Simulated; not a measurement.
Reactions of `O=C=C=C[SiH3]`.

Isolated molecules relaxed with PBE0-D4/def2-TZVP; ΔE leaves out vibrations. CCSD(T)/CBS is the MP2 limit (def2-TZVPP, def2-QZVPP) plus CCSD(T) − MP2 in def2-TZVPP, frozen cores. This one scheme is used for every species, atoms too. Functionals use def2-TZVPP. B3LYP here is the variant with VWN-RPA as its local correlation; programs differ in this. No spin–orbit coupling; open shells (•) take unrestricted orbitals. Spin–orbit coupling would lower the free atoms: a little for C, O, Si. Bonds to Mg are less sure, by a few kJ/mol each and by 10 to 20 or more in all where they break to atoms, as the def2 sets lack core-valence functions. Each species was taken in one conformer, which may not be the lowest. Close contacts that the SMILES don't draw, and that count in the energies: S···Al 2.54 Å in `[AlH2][O]CS`; S···Al 2.50 Å in `[AlH2][O]CS[SiH3]`.

```json
{"reaction": "`O=C=C=C[SiH3]` + NH₃ → `NC=C=C=O` + SiH₄", "CCSD(T)/CBS(def2) (kJ/mol)": "-11"}
{"reaction": "`O=C=C=C[SiH3]` + `C[SiH](Cl)Cl` → `C[Si]([SiH3])(Cl)Cl` + `C=C=C=O`", "CCSD(T)/CBS(def2) (kJ/mol)": "?"}
{"reaction": "`O=C=C=C[SiH3]` + H₂ → `C=C=C=O` + SiH₄", "CCSD(T)/CBS(def2) (kJ/mol)": "-20"}
{"reaction": "`O=C=C=C[SiH3]` + `[OH][Mg][F]` → `[F][Mg][O][SiH3]` + `C=C=C=O`", "CCSD(T)/CBS(def2) (kJ/mol)": "?"}
{"reaction": "`O=C=C=C[SiH3]` + `C#CC[SiH3]` → `C#CC([SiH3])[SiH3]` + `C=C=C=O`", "CCSD(T)/CBS(def2) (kJ/mol)": "-5"}
{"reaction": "`O=C=C=C[SiH3]` + `[AlH2][O]CS` → `[AlH2][O]CS[SiH3]` + `C=C=C=O`", "CCSD(T)/CBS(def2) (kJ/mol)": "-57"}
{"reaction": "`O=C=C=C[SiH3]` + `C[O][Al]([OH])[F]` → `C[O][Al]([F])[O][SiH3]` + `C=C=C=O`", "CCSD(T)/CBS(def2) (kJ/mol)": "-107"}
{"reaction": "`O=C=C=C[SiH3]` → `C=C=C=O` + `[SiH2]`", "CCSD(T)/CBS(def2) (kJ/mol)": "?"}
{"reaction": "`O=C=C=C[SiH3]` + `OC(F)F` → `FC(F)O[SiH3]` + `C=C=C=O`", "CCSD(T)/CBS(def2) (kJ/mol)": "-80"}
{"reaction": "`O=C=C=C[SiH3]` → 3 C• + 4 H• + O• + Si•", "CCSD(T)/CBS(def2) (kJ/mol)": "3648"}
```

(1) Fill in the missing values. (An estimate is asked.)

Largest T1 diagnostic: 0.019, for `NC=C=C=O`.

## Answers

(1) The calculation gave: `O=C=C=C[SiH3]` + `C[SiH](Cl)Cl` → `C[Si]([SiH3])(Cl)Cl` + `C=C=C=O`: +0.3 kJ/mol; `O=C=C=C[SiH3]` + `[OH][Mg][F]` → `[F][Mg][O][SiH3]` + `C=C=C=O`: -121.8 kJ/mol; `O=C=C=C[SiH3]` → `C=C=C=O` + `[SiH2]`: +235.8 kJ/mol.

Wall times of runs on species here (2 to 13 atoms): PBE0-D4/def2-TZVPP single point (19 runs), 0.05 to 4.9 s each on 2 to 4 threads, plus one NVIDIA H100 GPU for one of the runs; PBE0-D4/def2-TZVP relaxation (19 runs), 0.15 to 72 s each on 2 to 4 threads, plus one NVIDIA H100 GPU for one of the runs; MP2/def2-QZVPP single point (13 runs), 3.4 to 34 s each on 2 to 4 threads, plus one NVIDIA H100 GPU for one of the runs; PBE0-D4/def2-TZVP vibrational analysis (16 runs), 0.15 s to 4 min each on 2 to 4 threads. They ran on various AMD EPYC, Arm Neoverse and Intel Xeon processors (where recorded). Some hosts and some GPUs were shared with other jobs. The program was a development build.
